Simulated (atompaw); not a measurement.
**nickel (Ni): PAW (atompaw) pseudisation with PBE, scalar-relativistic reference atom.**

atompaw 4.2.0.5 was run on this input:

```
Ni 28
GGA-PBE scalarrelativistic loggrid 1500 logderivrange -3 5 201
4 4 3 0 0 0
4 0 1.75
4 1 0.25
3 2 8
0 0 0
c
c
c
v
c
c
v
v
2
2.45 1.95 2.35 1.30
y
0.05
n
y
0.3
n
y
-0.05
n
custom rrkj vanderbiltortho gaussian
3 1 vpsmatchnc
2.45
2.45
2.45
2.45
1.45
1.45
PWSCFOUT
UPFDX 0.0125d0 UPFXMIN -7.d0 UPFZMESH 28.d0
END
```

Command:

```bash
atompaw < Ni.input > Ni.log
```

Output (summary file):

```
Completed calculations for Ni (AE)

 Exchange-correlation type: GGA, Perdew-Burke-Ernzerhof

 Radial integration grid is logarithmic
 r0 =   2.9784097E-04 h =   8.3395472E-03   n =      1500 rmax =   8.0000000E+01

 Scalar relativistic calculation

 AEatom converged in  44 iterations
   nz     =  28.00
   delta  =       1.901695722534E-17

 All Electron Orbital energies:
  n  l      occupancy      energy
  1  0      2.0000000E+00 -6.0362586E+02
  2  0      2.0000000E+00 -7.2201081E+01
  3  0      2.0000000E+00 -8.2023426E+00
  4  0      1.7500000E+00 -4.4035847E-01
  2  1      6.0000000E+00 -6.2120943E+01
  3  1      6.0000000E+00 -5.2866781E+00
  4  1      2.5000000E-01 -1.0922197E-01
  3  2      8.0000000E+00 -6.9107153E-01

 Total energy
   Total                    :    -3040.99246689265055

 ---
 Completed calculations for Ni (SC)

 Exchange-correlation type: GGA, Perdew-Burke-Ernzerhof

 Radial integration grid is logarithmic
 r0 =   2.9784097E-04 h =   8.3395472E-03   n =      1500 rmax =   8.0000000E+01

 Scalar relativistic calculation

 SCatom converged in   1 iterations
   nz     =  28.00
   delta  =       1.105519189485E-18

 Valence Electron Orbital energies:
  n  l      occupancy      energy
   4  0      1.7500000E+00 -4.4035847E-01
   4  1      2.5000000E-01 -1.0922197E-01
   3  2      8.0000000E+00 -6.9107153E-01

 Total energy
   Total                    :    -3040.99246689266738
   Valence                  :     -185.10296237428855

 PAW parameters:
       lmax =            2
         rc =    2.4497306057229720
        irc =         1082
   rc_shape =    1.9557614068611919
    rc_vloc =    2.3693502200356287
    rc_core =    1.3104968619043229
   Vloc: VPS match (norm-conservation) with l= 3;e=   1.0000E+00
   Projector type: RRKJ pseudization + Vanderbilt ortho.
   Gaussian compensation charge shape with gausstol =   1.0000E-04

 Number of basis functions     6
 No.   n  nodes  l      Energy         Cp coeff         Occ
  1    4    3    0   -0.4403585E+00  0.5091847E+03  0.1750000E+01
  2  999    4    0    0.5000000E-01  0.9659211E+02  0.0000000E+00
  3    4    2    1   -0.1092220E+00  0.3178418E+04  0.2500000E+00
  4  999    3    1    0.3000000E+00  0.4278342E+03  0.0000000E+00
  5    3    0    2   -0.6910715E+00 -0.1793677E+03  0.8000000E+01
  6  999    1    2   -0.5000000E-01 -0.1361591E+03  0.0000000E+00

 Eigenvalues of overlap operator (in the basis of projectors):
    1        1.75466176E-01
    2        7.43181740E-01
    3        2.18903472E+00
    4        2.62935780E+02
    5        3.01644704E+03
    6        2.40601432E+04

 Orbital leakage outside PAW augmentation regions
   orb  is_core?  %out_of_sphere
   1 0    T           0.00
   2 0    T          -0.00
   3 0    T           0.01
   4 0    F          56.08
   2 1    T           0.00
   3 1    T           0.05
   4 1    F          84.41
   3 2    F           3.09

 Summary of PAW energies
   Total valence energy     :   -185.10295949913407
   Smooth energy            :     43.31327514577661
   One center               :   -228.41623464491067
   Smooth kinetic           :     32.90400847592507
   Vloc energy              :     -0.20338593552168
   Smooth exch-corr         :    -12.31482485937888
   One-center xc            :   -114.10554596935307
```

The run took about 7.5 s on one core of a shared server CPU.
